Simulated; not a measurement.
Species: In5+. Configuration: [Kr] 4d8. Calculated with a radial shooting solver on a logarithmic mesh with Libxc functionals: scalar-relativistic Kohn-Sham, PBE, spin-unpolarised, spherical densities, finite nucleus; Fermi nuclear charge, rms radius 4.6156 fm.

Normalised radial functions P(r) = r R(r), r in bohr:

| r | 3d | 4s |
|---|---|---|
| 0.003731 | 0.0002 | 0.1559 |
| 0.004819 | 0.0004 | 0.1866 |
| 0.006275 | 0.0009 | 0.2200 |
| 0.008106 | 0.0018 | 0.2513 |
| 0.01056 | 0.0037 | 0.2773 |
| 0.01363 | 0.0075 | 0.2888 |
| 0.01775 | 0.0152 | 0.2755 |
| 0.02293 | 0.0298 | 0.2258 |
| 0.02963 | 0.0573 | 0.1289 |
| 0.03858 | 0.1093 | -0.0235 |
| 0.04983 | 0.1974 | -0.2070 |
| 0.06489 | 0.3471 | -0.3864 |
| 0.08382 | 0.5678 | -0.4741 |
| 0.1083 | 0.8684 | -0.3911 |
| 0.141 | 1.2346 | -0.0855 |
| 0.1821 | 1.5697 | 0.3437 |
| 0.2371 | 1.7741 | 0.6844 |
| 0.3063 | 1.7265 | 0.6393 |
| 0.3957 | 1.4151 | 0.1238 |
| 0.5152 | 0.9285 | -0.6560 |
| 0.6656 | 0.4800 | -1.2002 |
| 0.8667 | 0.1769 | -1.2274 |
| 1.119 | 0.0459 | -0.8430 |
| 1.458 | 0.0070 | -0.3887 |
| 1.883 | 0.0006 | -0.1216 |
| 2.432 | 0.0000 | -0.0234 |
| 3.167 | 0.0000 | -0.0023 |

3d: eigenvalue -503.16 eV, 0 radial nodes, <r> = 0.324 bohr, 90 % of the charge inside 0.511 bohr. 4s: eigenvalue -187.62 eV, 3 radial nodes at r = 0.0372, 0.149, 0.413 bohr, <r> = 0.839 bohr, 90 % of the charge inside 1.21 bohr.

Time and hardware: the calculation behind this needed 0.07 s of wall time on one thread (processor not recorded).
